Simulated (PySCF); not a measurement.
## Finite-field polarisability of Ne²⁺ (neon, charge +2)

[He] 2s2 2p4, high-spin 3P determinant. Computed with PySCF 2.14 in aug-cc-pwCVTZ, with the non-relativistic Hamiltonian (point nucleus). Frozen: 1s2. Energy changes in a uniform field (μhartree):

```tsv
axis	F (au)	HF	MP2	CCSD	CCSD(T)
x	0.015	-102.098	-102.408	-102.280	-102.379
x	0.03	-408.403	-409.645	-409.137	-409.533
y	0.017	-99.324	-101.953	-102.329	-102.531
y	0.034	-397.361	-407.885	-409.388	-410.198
```

By symmetry the remaining axis equals x.

(1) Derive α along x at CCSD(T) from the two fields.

(2) And the mean polarisability at each level?

Answers

(1) With ΔE = −αF²/2 − γF⁴/24, α = −(16 ΔE(F) − ΔE(2F))/(6F²) = 0.9100 bohr³.

(2) The components xx, yy, zz at CCSD(T) are 0.9100, 0.7095, 0.9100, the third axis being equal by symmetry to one of the two computed. Means: HF 0.8341, MP2 0.8420, CCSD 0.8421, CCSD(T) 0.8432 bohr³.
